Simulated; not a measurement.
Program: an electronic-structure code.

input.yaml

```yaml
crystal:
  periodic: [false, false, false]
  atoms:
    - { symbol: C, position_ang: [-1.63224, 0.767453, 1.893817] }
    - { symbol: "N", position_ang: [-0.661791, 0.260031, 1.299476] }
    - { symbol: Si, position_ang: [-0.623918, -0.315113, -0.356989] }
    - { symbol: C, position_ang: [-0.2889, -2.153576, -0.336488] }
    - { symbol: O, position_ang: [0.565107, 0.491561, -1.135264] }
    - { symbol: Ge, position_ang: [2.039863, 1.435231, -0.949666] }
    - { symbol: H, position_ang: [-2.62144, 0.92181, 1.441246] }
    - { symbol: H, position_ang: [-1.55086, 1.098432, 2.933072] }
    - { symbol: H, position_ang: [-1.915667, -0.02424, -1.028539] }
    - { symbol: H, position_ang: [-0.191533, -2.540983, -1.353368] }
    - { symbol: H, position_ang: [0.636401, -2.369572, 0.202225] }
    - { symbol: H, position_ang: [-1.100235, -2.695089, 0.156353] }
    - { symbol: H, position_ang: [1.734612, 2.68265, -0.115809] }
    - { symbol: H, position_ang: [3.099898, 0.568998, -0.260784] }
    - { symbol: H, position_ang: [2.488903, 1.821605, -2.359982] }
basis:
  gaussian: { orbitals: def2-SVP }
hamiltonian:
  xc: hf
neb:
  order_check: false
  images: 7
  f_tol: 0.5
  max_iterations: 8
  final_atoms:
    - { symbol: C, position_ang: [-1.63224, 0.767453, 1.893817] }
    - { symbol: "N", position_ang: [-0.661791, 0.260031, 1.299476] }
    - { symbol: Si, position_ang: [-0.623918, -0.315113, -0.356989] }
    - { symbol: C, position_ang: [-0.2889, -2.153576, -0.336488] }
    - { symbol: O, position_ang: [0.565107, 0.491561, -1.135264] }
    - { symbol: Ge, position_ang: [2.039863, 1.435231, -0.949666] }
    - { symbol: H, position_ang: [-2.62144, 0.92181, 1.441246] }
    - { symbol: H, position_ang: [-1.55086, 1.098432, 2.933072] }
    - { symbol: H, position_ang: [-1.915667, -0.02424, -1.028539] }
    - { symbol: H, position_ang: [-0.191533, -2.540983, -1.353368] }
    - { symbol: H, position_ang: [0.636401, -2.369572, 0.202225] }
    - { symbol: H, position_ang: [-1.100235, -2.695089, 0.156353] }
    - { symbol: H, position_ang: [1.734612, 2.68265, -0.115809] }
    - { symbol: H, position_ang: [3.099898, 0.568998, -0.260784] }
    - { symbol: H, position_ang: [2.488903, 1.821605, -2.359982] }
  initial_path: idpp
```

Run as:

```bash
$ dft run input.yaml --threads 2 --pin off --max-ram 3072MiB --backend cpu --events-out ev --progress --plain --runs-dir out
```

What does the program answer?

The input was rejected before any iteration.

```
Error: invalid value for `neb.final_atoms`: is identical to crystal.atoms — the two endpoints must differ for a path to exist
```

Cost: the run behind this (15 atoms in its input) lasted 0.03 s of wall time on 2 threads of Arm Neoverse V1. The host was shared, so the time is rough. The program was a development build.
